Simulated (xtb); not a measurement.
xtb input:

```bash
xtb mol.xyz --gfn 1 --opt tight --chrg 0 --uhf 0
```
mol.xyz:
```
5

Mg     0.00044284     0.00155158     0.00008705
O     -0.16881874    -0.05431306     1.76260046
O      0.16692240     0.04766886    -1.76297324
H      0.14554465    -0.17160218     2.65193648
H     -0.13568805     0.20613678    -2.64999887
```

Task: What final total energy does it print?

Result: -11.17799 Eh (GFN1-xTB).
